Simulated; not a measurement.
Ideal-gas functions of CH₄Cl₂OSi (`C[Si](O)(Cl)Cl`) at 500 K and 1 bar, from a frequency run at PBE0-D4/def2-TZVP.

Molar mass 131.03 g/mol, point group Cs (symmetry number 1), electronic degeneracy 1, moments of inertia 188.637, 262.104, 312.322 u Å². Harmonic wavenumbers (cm⁻¹, unscaled): 142, 157, 170, 230, 232, 282, 303, 481, 566, 746, 780, 808, 857, 960, 1285, 1441, 1442, 3062, 3151, 3158, 3918.

Use S(trans) = R[1.5 ln M + 2.5 ln T − 1.1517]; rotational temperatures θ = 24.2544 K / I; S(rot) = R[ln(√π/σ · √(T³/θAθBθC)) + 1.5]; for each mode x = 1.438777 ν̃/T, S = R[x/(eˣ − 1) − ln(1 − e⁻ˣ)] and H = RT x/(eˣ − 1); 1 cm⁻¹ = 0.0119627 kJ/mol; R = 8.31446 J/(mol·K).

Problem. By hand: the entropy, in J/(mol·K).

Solution. Translation 180.4. Rotation: θ = 0.1286, 0.0925, 0.0777 K, giving 123.8. Vibration, mode by mode: 15.81, 14.99, 14.34, 11.90, 11.83, 10.28, 9.71, 6.25, 5.12, 3.40, 3.14, 2.95, 2.64, 2.09, 0.99, 0.69, 0.69, 0.01, 0.01, 0.01, 0.00, in all 116.8. Electronic 0.0. Sum 421.0 J/(mol·K).

Problem. By hand: H − E and G − E in kJ/mol, counted from the electronic energy.

Solution. Zero-point energy ½ × 24171 × 0.0119627 = 144.6; thermal vibration 30.6; translation, rotation and pV give 4 RT = 16.6. H − E = 191.8 kJ/mol, and G − E = 191.8 − 500 × 421.0/1000 = -18.7 kJ/mol.

Vibration gives 28 % of the entropy, 15.8 J/(mol·K) of it from the mode under 150 cm⁻¹: soft modes count most, and the harmonic formula is weakest for them. The sum counts one conformer and one mirror image; others add a mixing term.

Wall-clock times of runs on this molecule (9 atoms): PBE0-D4/def2-TZVP relaxation, 28 s; PBE0-D4/def2-TZVP vibrational analysis, 2.1 min. They ran on 4 threads of Arm Neoverse V1. The hosts were shared with other jobs. The program was a development build.
